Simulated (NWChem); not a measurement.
|  | SMILES | formula | geometry optimised at |
|---|---|---|---|
| A | C/C(C#N)=C\F | C4H4FN | PBE0/def2-SVP |
| B | FB(C=C)N | C2H5BFN | B3LYP/6-31G* (spherical d) |
| C | [NH]=[Ti]([NH2])[OH] | TiN2H4O | PBE-D3(BJ)/def2-SVP |
| D | O[SiH](O)Br | SiH3O2Br | B3LYP/6-31G* (spherical d) |

### Question
Rank by dipole moment, lowest first, as NWChem gives it at SCAN/6-31G*. Flexible species stand in one conformer each, which need not be the lowest.

### Answer
C (0.79 D), D (1.66 D), B (2.21 D), A (3.11 D)
